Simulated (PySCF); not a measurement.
An EPR property job and its printed output. Input:

```
{"job": {"kind": "epr", "basis": "pcH-1"}, "charge": 0, "multiplicity": 2}
C      0.598717    -1.406798     0.514045
C      0.606594    -0.051920     0.227811
C     -0.475965     0.645342    -0.308551
C     -1.800381     0.083815    -0.639020
C      1.832107     0.667262     0.507032
Se     2.176603     2.376670     0.243423
H      1.465954    -1.889416     0.925134
H     -0.262348    -2.021645     0.332966
H     -0.327220     1.693817    -0.524102
H     -2.004268    -0.839317    -0.103150
H     -2.582953     0.808491    -0.416890
H     -1.858509    -0.127861    -1.711017
H      2.627281     0.062046     0.934591
```

Computed with UKS B3LYP, def2-TZVP with uncontracted s and p shells and three added tight s functions on Se, pcH-1 on C H, non-relativistic, mean-field spin-orbit, GIAO (PySCF). One conformer (not necessarily the lowest) at the GFN2-xTB geometry, without solvent, vibrations or thermal averaging. Scalar relativity, which matters for contact couplings of copper and heavier atoms, is left out. GFN2-xTB frequencies show an imaginary mode (51i cm⁻¹), so this geometry is no minimum at that level. A GFN2-xTB geometry isn't a minimum of the functional, and hyperfine couplings can be far from their values at a DFT geometry.

Output of the driver script. Atoms in this output count from 0.

```
UKS, coarse grid
  cycle   1  E = -2596.22598275  |g| = 1.45e+00
  cycle   2  E = -2596.24033493  |g| = 5.28e-01
  cycle   3  E = -2596.26419155  |g| = 2.75e-01
  cycle   4  E = -2596.28462094  |g| = 6.31e-02
  cycle   5  E = -2596.28686746  |g| = 1.72e-02
  cycle   6  E = -2596.28705122  |g| = 8.44e-03
  cycle   7  E = -2596.28712740  |g| = 3.22e-03
  cycle   8  E = -2596.28715396  |g| = 2.87e-03
  cycle   9  E = -2596.28717098  |g| = 2.19e-03
  cycle  10  E = -2596.28717751  |g| = 7.74e-04
UKS, final grid
  cycle   1  E = -2596.28719252  |g| = 5.86e-04
  cycle   2  E = -2596.28719390  |g| = 5.33e-04
  cycle   3  E = -2596.28719441  |g| = 3.78e-04
  cycle   4  E = -2596.28719534  |g| = 3.28e-04
  cycle   5  E = -2596.28719556  |g| = 1.08e-04
  cycle   6  E = -2596.28719557  |g| = 6.61e-05
  cycle   7  E = -2596.28719558  |g| = 1.87e-05
E = -2596.28719558 Eh   <S^2> = 0.8095 (exact 0.7500)
g shifts (ppm)      1          2          3
  rmc          -123       -123       -123
  gc             27         24          4
  oz_so      -67298      -9589       -134
  total      -67394      -9688       -252
hyperfine (MHz)  atom isotope    a_iso     a_fc   dipolar eigenvalues
    0   13C      52.95      53.05    -50.06    -48.41     98.47
    1   13C     -48.96     -49.35    -24.27      9.44     14.83
    2   13C      60.29      60.29    -56.60    -54.73    111.34
    3   13C     -23.00     -23.01     -1.57      0.65      0.92
    4   13C      14.52      15.22     -7.52     -6.51     14.03
    5  77Se     -13.92       2.75   -128.00     62.18     65.82
    6    1H     -40.83     -40.83    -24.37     -0.57     24.94
    7    1H     -39.26     -39.24    -21.16     -1.57     22.74
    8    1H     -45.67     -45.72    -27.02     -1.06     28.07
    9    1H      13.85      13.85     -3.88     -1.42      5.30
   10    1H      39.83      39.83     -3.62     -3.02      6.64
   11    1H      96.20      96.20     -3.76     -2.72      6.48
   12    1H      -7.27      -7.13     -2.04     -1.89      3.93
```

|g| in the SCF lines is the orbital gradient. In the g block, columns 1 to 3 are the principal axes in rising order; rmc is the relativistic mass correction, gc the gauge correction and oz_so the orbital-Zeeman/spin–orbit term. a_fc is the Fermi-contact part of a_iso, the rest being spin–orbit.

Problem. What does the output say about convergence, stability and spin contamination?

Solution. The SCF converged after 17 cycles in all, 10 of them on the coarse grid; no stability test was run. ⟨S²⟩ = 0.8095 against the exact 0.7500, 7.9 % above the value of a pure doublet state.

Problem. What are the principal g values and g_iso?

Solution. Adding the total shifts to 2.002319 gives 1.93493, 1.99263, 2.00207; their mean shift is -25778 ppm, so g_iso = 1.97654.

Problem. Which couplings shape the isotropic spectrum at natural abundance (0.05 mT or more)? Keep the log's numbering.

Solution. atoms 9, 10, 11 (1H, I = 1/2): mean 50.0 MHz = 1.81 mT in magnitude, a 1:3:3:1 quartet; atom 8 (1H, I = 1/2): -45.7 MHz = 1.65 mT in magnitude, a 1:1 doublet; atom 6 (1H, I = 1/2): -40.8 MHz = 1.48 mT in magnitude, a 1:1 doublet; atom 7 (1H, I = 1/2): -39.3 MHz = 1.42 mT in magnitude, a 1:1 doublet; atom 12 (1H, I = 1/2): -7.3 MHz = 0.26 mT in magnitude, a 1:1 doublet. Together 64 lines to first order. Means are taken over nuclei equivalent by connectivity, which assumes that they swap fast. The three 1H nuclei of mean +50.0 MHz run from 13.8 to 96.2 MHz in the frozen geometry.

Problem. How large is the spin–orbit part of a_iso for atom 5 (77Se)?

Solution. a_iso − a_fc = -13.92 − (2.75) = -16.67 MHz.

The species is `C=C([CH]C)C=[Se]` [radical]. The run used 281 basis functions and 12 iterations of the response equations.

Conformer computed: `[CH2:1]=[C:2]([CH:3][CH3:4])[CH:5]=[Se:6]`: C1–C2–C3–C4 1°, C1–C2–C5–Se6 179°.
Labels such as C1 count atoms from 1, the log's own numbers from 0.

Run time: the PySCF run behind this (13 atoms in its input) took 2.4 min on one thread of Arm Neoverse V2, with a peak memory of 1.1 GiB. The host was shared with other jobs.
